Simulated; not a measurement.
Reactions of `O[Si]([SiH3])(Cl)Br`.

Computed with an electronic-structure code on PBE0-D4/def2-TZVP structures; ΔE is electronic, products minus reactants. CBS: MP2 limit from def2 TZ/QZ plus the TZ coupled-cluster correction, frozen cores. This one scheme is used for every species. def2 core potentials past Kr. For Br, Mg, Ta outer-core shells are correlated without core-valence functions, which leaves a few kJ/mol of doubt a bond. Scalar relativity is left out up to krypton. One conformer a species, not always the lowest. Close contacts that the SMILES don't draw, and that count in the energies: Cl···B 2.33 Å in `B[Si](O)([SiH3])Cl`; Br···B 2.32 Å in `BCBr`.

```json
{"reaction": "`O[Si]([SiH3])(Cl)Br` + `O=C[SiH](O)Cl` → `O=C[SiH](Cl)O[SiH3]` + `O[SiH](Cl)Br`", "CCSD(T)/CBS(def2) (eV)": "-1.06"}
{"reaction": "`O[Si]([SiH3])(Cl)Br` + `O[SiH2][SiH2]O` → `O[SiH2][SiH2]O[SiH3]` + `O[SiH](Cl)Br`", "CCSD(T)/CBS(def2) (eV)": "-1.05"}
{"reaction": "`O[Si]([SiH3])(Cl)Br` + SiH₄ → `O[Si]([SiH3])([SiH3])Cl` + HBr", "CCSD(T)/CBS(def2) (eV)": "1.14"}
{"reaction": "`O[Si]([SiH3])(Cl)Br` + `C=C[SiH2]O` → `C=C[SiH2]O[SiH3]` + `O[SiH](Cl)Br`", "CCSD(T)/CBS(def2) (eV)": "-1.09"}
{"reaction": "`O[Si]([SiH3])(Cl)Br` + `BCB` → `B[Si](O)([SiH3])Cl` + `BCBr`", "CCSD(T)/CBS(def2) (eV)": "?"}
{"reaction": "`O[Si]([SiH3])(Cl)Br` + `[NH2][Ta]([OH])([OH])=[S]` → `O[Si](O)([SiH3])Br` + `[NH2][Ta]([OH])(=[S])[Cl]`", "CCSD(T)/CBS(def2) (eV)": "-0.37"}
{"reaction": "`O[Si]([SiH3])(Cl)Br` + `[AlH2][SH]` → `[AlH2][S][SiH3]` + `O[SiH](Cl)Br`", "CCSD(T)/CBS(def2) (eV)": "?"}
{"reaction": "`O[Si]([SiH3])(Cl)Br` + `[OH][Mg][SH]` → `[SiH3][O][Mg][SH]` + `O[SiH](Cl)Br`", "CCSD(T)/CBS(def2) (eV)": "?"}
{"reaction": "`O[Si]([SiH3])(Cl)Br` + `O[SiH2]N[SiH3]` → `[SiH3]N[SiH2]O[SiH3]` + `O[SiH](Cl)Br`", "CCSD(T)/CBS(def2) (eV)": "-1.08"}
{"reaction": "`O[Si]([SiH3])(Cl)Br` + H–F → `O[Si](F)([SiH3])Cl` + HBr", "CCSD(T)/CBS(def2) (eV)": "-0.47"}
```

Q: Fill in the missing values. (Best estimate.)

A: the program gave: `O[Si]([SiH3])(Cl)Br` + `BCB` → `B[Si](O)([SiH3])Cl` + `BCBr`: +2.06 eV; `O[Si]([SiH3])(Cl)Br` + `[AlH2][SH]` → `[AlH2][S][SiH3]` + `O[SiH](Cl)Br`: -0.62 eV; `O[Si]([SiH3])(Cl)Br` + `[OH][Mg][SH]` → `[SiH3][O][Mg][SH]` + `O[SiH](Cl)Br`: -1.26 eV.

Largest T1 diagnostic: 0.020, for `[NH2][Ta]([OH])([OH])=[S]`.

Wall times of runs on species here (2 to 14 atoms): PBE0-D4/def2-TZVP relaxation (25 runs), 0.76 s to 4 min each on 2 to 4 threads, plus one NVIDIA H100 GPU for 3 of the runs; PBE0-D4/def2-TZVP vibrational analysis (22 runs), 1.2 s to 4.7 min each on 2 to 4 threads, plus one NVIDIA H100 GPU for 2 of the runs. They ran on various AMD EPYC, Arm Neoverse and Intel Xeon processors (where recorded). Some hosts and some GPUs were shared, so the times are rough. The program was a development build.
